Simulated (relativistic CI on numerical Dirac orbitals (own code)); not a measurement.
Calculated at this level of theory: Dirac-Coulomb-Breit CI, KLI orbitals optimised for each configuration, model QED (radiative potential, 1s self-energy scaled to tabulated hydrogen-like ionisation energies), unscaled Slater integrals (own radial code, finite nucleus).

The strongest absorption lines from the ground level of an ion, among the configurations computed and to levels below about 389 eV (vacuum wavelength in nm, gf): 3.2043 (0.056), 3.3086 (0.43), 3.3394 (0.76), 3.3466 (1.9), 3.4213 (0.26), 3.4311 (0.18), 3.4332 (0.96), 3.4437 (0.11).

(1) Which ion is it?
A. Bk L
B. Ac XLII
C. Bk LII
D. Md LIV

Results:

(1) A. Bk L has 48 electrons and the ground level 4s2.4p6.4d10.4f2 3H_4; the strongest line goes to 4s2.4p6.4d9.4f3 3I°_5. The pattern of lines fixes the number of electrons, and along that sequence the line energies rise steadily with the charge (about as its square where n changes within one kind of shell, about linearly where n is kept but much faster in heavy ions where fine structure, which grows about as Z⁴, sets the gap, and irregularly where shells cross), which fixes Z. Configurations outside the model, such as inner-shell arrays, can give stronger lines. At this charge energies of transitions that change n are usually good to better than 1 %, and those within a shell (Δn = 0) to a few per cent.

LS names give the leading component of a level, which can be under half, so a name can repeat, a term be missing and a line seem to break the LS rules.

Run time: the run behind this took 1.1 s on one thread (processor not recorded).
